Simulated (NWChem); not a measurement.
Isomers of C4H3NO, each optimised at PBE0/def2-SVP with NWChem, gas phase unless a solvent is named. Flexible species stand in one conformer each, which need not be the lowest.  Relative energies count from the lowest isomer at each level and are electronic, without zero-point energy, on those geometries. Shieldings are non-relativistic GIAO values without spin-orbit effects.

A: C#C/C=N/C=O
B: N#CC1=CCO1
C: C1C(=O)N=CC=1

| quantity | A | B | C |
|---|---|---|---|
| relative energy, PBE0/def2-SVP (kcal/mol) | [?] | 31.5 | 0.0 |
| relative energy, CAM-B3LYP/def2-TZVP (kcal/mol) | [?] | 29.3 | 0.0 |
| relative energy, M06-2X/def2-TZVP (kcal/mol) | [?] | 26.9 | 0.0 |
| SMD solvation free energy in toluene, PBE0/def2-SVP (kcal/mol) | -4.5 | -4.5 | -6.3 |
| 15N shift against ammonia, PBE0/pcSseg-1 (ppm) | [?] | 326.5 | 349.9 |

Q: Some entries are withheld; supply them.

A: 
- relative energy, PBE0/def2-SVP (kcal/mol), A: 38.6
- relative energy, CAM-B3LYP/def2-TZVP (kcal/mol), A: 32.6
- relative energy, M06-2X/def2-TZVP (kcal/mol), A: 32.2
- 15N shift against ammonia, PBE0/pcSseg-1 (ppm), A: 424.6
